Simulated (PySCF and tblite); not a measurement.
Results of a calculation; reference values are marked as such.
System: 4-fluoro-2-methylphenol, C7H7FO, numbered as in [CH3:1][c:2]1[cH:3][c:4]([F:5])[cH:6][cH:7][c:8]1[OH:9].

Motion: rotation about the C8–O9 bond (torsion C2–C8–O9–H from -180° to 0°, rising). GFN2-xTB gives an electronic barrier of 5.4 kcal/mol and a reaction energy of 0.4 kcal/mol.

Problem. What does PBE0/pcSseg-1 + D3(BJ) give on GFN2-xTB geometries?

Solution. A barrier of 3.3 kcal/mol, 2.1 below the tight-binding barrier (from unrounded values), a reaction energy of 0.5 kcal/mol and, with GFN2-xTB thermal terms, ΔG‡(298 K) = 2.6 kcal/mol and k = 1.4×10¹¹ s⁻¹ (2 equivalent paths).

Programs: tblite and PySCF.

The run behind this (16 atoms in its input) needed 87 s of wall time on one thread of Intel Xeon Platinum 8488C, with a peak memory of 0.86 GiB. The host was shared, so the time is rough.
